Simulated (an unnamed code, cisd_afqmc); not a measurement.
Species: PH$_{4}$, charge 0, doublet.
wB97X-D3(BJ)/def2-SVP geometry:
```
P
H 1 1.4251
H 1 1.4251 2 93.46
H 1 1.4735 2 92.80 3 92.98
H 4 1.3610 1 168.09 2 -46.80
```
Charge 0, spin multiplicity 2.

Total energies in cc-pV(T+d)Z, 9 correlated electrons, 5 frozen orbitals. UHF or UKS for unpaired electrons; spin-orbit terms are left out. Correlated methods leave the cores frozen. No relativity. The Monte Carlo rows (phaseless AFQMC, CISD trial, step 0.005/hartree) carry one-sigma bars that omit the constraint's bias. Outlying blocks are dropped, and bars are widened where a walk drifts. Over all cases where full CI ran beside it in this data, AFQMC minus full CI had a median of +0.1 mEh and passed +0.4 mEh in a tenth of the cases.

```tsv
method	program	energy (Eh)	minus AFQMC/CISD (mEh)
HF	unnamed code	-342.97555	215.2 ± 0.1
MP2	unnamed code	-343.15143	39.4 ± 0.1
CCSD	unnamed code	-343.18224	8.6 ± 0.1
CCSD(T)	unnamed code	-343.18963	1.2 ± 0.1
AFQMC/CISD	cisd_afqmc	-343.1908 ± 0.0001	0.0
```

The unnamed code is a quantum-chemistry and plane-wave program.
